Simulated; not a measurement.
Reactions of `FBF`.

Computed with an electronic-structure code on PBE0-D4/def2-TZVP structures; ΔE is electronic, products minus reactants. CBS: MP2 limit from def2 TZ/QZ plus the TZ coupled-cluster correction, frozen cores. Small cases extrapolate CCSD(T) itself. Functionals use def2-TZVPP. Open shells (•) are unrestricted, without spin–orbit coupling. For Ga, Ge, Se outer-core shells are correlated without core-valence functions, which leaves a few kJ/mol of doubt a bond. Scalar relativity is left out up to krypton. Each species was taken in one conformer, which may not be the lowest.

```tsv
reaction	ωB97X-V (eV)	B2PLYP (eV)	MP2/CBS(def2) (eV)	CCSD(T)/CBS(def2) (eV)
`FBF` + H₂O → `OBF` + H–F	0.11	0.12	0.09	0.10
`FBF` + `C=[N][GaH][CH3]` → `C=NBF` + `[CH3][GaH][F]`	-0.09	-0.07	0.01	0.01
`FBF` + `[CH3][GeH]([SiH3])[Cl]` → `FB[SiH3]` + `[CH3][GeH]([F])[Cl]`	1.34	1.40	1.49	1.44
`FBF` + `N[SiH2][SiH3]` → `N[SiH]([SiH3])BF` + H–F	1.97	2.05	1.95	1.91
`FBF` + `C[SiH2]OP` → `FB(F)OP` + `C[SiH3]`	-0.21	-0.20	-0.10	-0.16
`FBF` + `O=COCC1CO1` → `FB(F)C1CO1` + `COC=O`	-0.25	-0.28	-0.22	-0.23
`FBF` + `[SiH3]`• → `F[B]F`• + SiH₄	0.74	0.75	0.75	0.76
`FBF` + CH₃NH₂ → `NCBF` + H–F	1.62	1.69	1.57	1.58
`FBF` + H₂Se → `FB[SeH]` + H–F	0.98	1.00	0.83	0.88
`FBF` + `NB(F)F` → `NBF` + boron trifluoride	0.03	0.02	0.02	0.02
```

Largest T1 diagnostic: 0.015, for `F[B]F`•.

Extrapolated directly: `FBF` + H₂O → `OBF` + H–F; `FBF` + `[SiH3]`• → `F[B]F`• + SiH₄.

Wall-clock times of runs on species here (2 to 13 atoms): PBE0-D4/def2-TZVPP single point (28 runs), 0.15 to 7.5 s each on 2 to 4 threads, plus one NVIDIA H100 GPU for one of the runs; PBE0-D4/def2-TZVP vibrational analysis (22 runs), 0.8 s to 3.1 min each on 2 to 4 threads. They ran on various AMD EPYC, Arm Neoverse and Intel Xeon processors (where recorded). Some hosts and some GPUs were shared, so the times are rough. The program was a development build.
